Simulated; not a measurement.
A set of 12 reactions (substitution), with CCSD(T)/CBS values in kJ/mol:

```csv
reaction,ΔE
`CNC(=N)O` + `BC(O)[SiH3]` → `BC([SiH3])OC` + `N=C(N)O`,18.6
`CC(C)(C)[O][AlH2]` + `O[Si]O` → `CC(C)(C)O[Si]O` + `[OH][AlH2]`,0.2
`C[SiH2]C(O)(F)F` + `N[SiH3]` → `OC(F)(F)N[SiH3]` + `C[SiH3]`,-2.3
`CCC1=CS1` + `[NH2][GeH2][Cl]` → `C[NH][GeH2][Cl]` + `CC1=CS1`,39.4
`C[CH2][Al]([CH3])[F]` + H–F → `[CH3][Al]([F])[CH2]F` + CH₄,57.8
`BBC(C)=O` + `CBO` → `CBOC(C)=O` + `BB`,6.3
`C[CH2][AlH][Br]` + H–F → `F[CH2][AlH][Br]` + CH₄,66.5
`CCC(C)(C)S` + `O[SiH](O)[SiH3]` → `CO[SiH](O)[SiH3]` + `CCC(C)S`,63.7
`[SiH3]S/C=C/S` + NH₃ → `N/C=C\S` + `[SiH3]S`,-2.3
`CSC(C)F` + `BN` → `BNC(C)F` + CH₃SH,0.6
`C[SiH](N)CS` + `[SiH3]S` → `[SiH3]SCS` + `C[SiH2]N`,58.1
`CCC(C)(C)S` + `NCN` → `CCNCN` + `CC(C)S`,34.9
```

Program: an electronic-structure code. Geometries: PBE0-D4/def2-TZVP. ΔE: electronic, gas phase. CCSD(T)/CBS is the MP2 limit (def2-TZVPP, def2-QZVPP) plus CCSD(T) − MP2 in def2-TZVPP, frozen cores. This one scheme is used for every species. Double bonds are as drawn, so ΔE can hold a change between cis and trans. DFT in def2-TZVPP. B3LYP here is the variant with VWN-RPA as its local correlation; programs differ in this. For Br, Ge outer-core shells are correlated without core-valence functions, which leaves a few kJ/mol of doubt a bond. Scalar relativity is left out up to krypton. One conformer a species, not always the lowest.

Q: Give the mean, mean absolute and largest difference (level minus CCSD(T)/CBS, kJ/mol) for: PBE-D4, r2SCAN-D4, B2PLYP, PBE, B3LYP, HF/def2-TZVPP, MP2/def2-TZVPP, SCS-MP2/def2-TZVPP, CCSD(T)/def2-TZVPP, HF/def2-QZVPP, MP2/def2-QZVPP, SCS-MP2/def2-QZVPP, HF/CBS(def2), MP2/CBS(def2). (Estimate.)

A: The calculation gave: 
```json
{"level": "PBE-D4", "mean": "-3.5", "mean absolute": "6.5", "largest": "-13.8"}
{"level": "r2SCAN-D4", "mean": "-4.4", "mean absolute": "5.5", "largest": "-15.2"}
{"level": "B2PLYP", "mean": "-5.7", "mean absolute": "5.9", "largest": "-14.8"}
{"level": "PBE", "mean": "-5.5", "mean absolute": "8.3", "largest": "-18.1"}
{"level": "B3LYP", "mean": "-9.5", "mean absolute": "9.9", "largest": "-25.7"}
{"level": "HF/def2-TZVPP", "mean": "-14.5", "mean absolute": "15.5", "largest": "-27.9"}
{"level": "MP2/def2-TZVPP", "mean": "2.0", "mean absolute": "3.7", "largest": "8.0"}
{"level": "SCS-MP2/def2-TZVPP", "mean": "-2.1", "mean absolute": "2.3", "largest": "-6.6"}
{"level": "CCSD(T)/def2-TZVPP", "mean": "-2.0", "mean absolute": "2.4", "largest": "-6.6"}
{"level": "HF/def2-QZVPP", "mean": "-14.5", "mean absolute": "15.6", "largest": "-28.0"}
{"level": "MP2/def2-QZVPP", "mean": "3.2", "mean absolute": "4.0", "largest": "9.6"}
{"level": "SCS-MP2/def2-QZVPP", "mean": "-0.9", "mean absolute": "1.5", "largest": "-4.4"}
{"level": "HF/CBS(def2)", "mean": "-14.5", "mean absolute": "15.6", "largest": "-28.0"}
{"level": "MP2/CBS(def2)", "mean": "4.0", "mean absolute": "4.6", "largest": "10.8"}
```

The largest T1 diagnostic in the set is 0.019, for `BBC(C)=O` (customary mark 0.02).

CCSD(T)/CBS is a level of theory with its own doubt, and the functionals carry their triple-zeta basis error, so these figures describe this set and don't rank the functionals.

Wall-clock times of runs on species here (2 to 18 atoms): PBE-D4/def2-TZVPP single point (44 runs), 0.2 to 15 s each on 2 to 4 threads, plus one NVIDIA H100 GPU for 3 of the runs; PBE0-D4/def2-TZVPP single point (44 runs), 0.15 to 13 s each on 2 to 4 threads, plus one NVIDIA H100 GPU for 3 of the runs; CCSD(T)/def2-QZVPP single point (9 runs), 0.75 s to 2.1 min each on 2 to 4 threads, plus one NVIDIA H100 GPU for one of the runs; MP2/def2-QZVPP single point (34 runs), 3.2 to 42 s each on 2 to 4 threads, plus one NVIDIA H100 GPU for 3 of the runs; CCSD(T)/def2-TZVPP single point (44 runs), 0.25 s to 14 min each on 2 to 4 threads, plus one NVIDIA H100 GPU for 4 of the runs; PBE0-D4/def2-TZVP vibrational analysis (31 runs), 1.2 s to 4.3 min each on 2 to 4 threads, plus one NVIDIA H100 GPU for one of the runs. They ran on various AMD EPYC, Arm Neoverse and Intel Xeon processors (where recorded). Some hosts and some GPUs were shared, so the times are rough. The program was a development build.
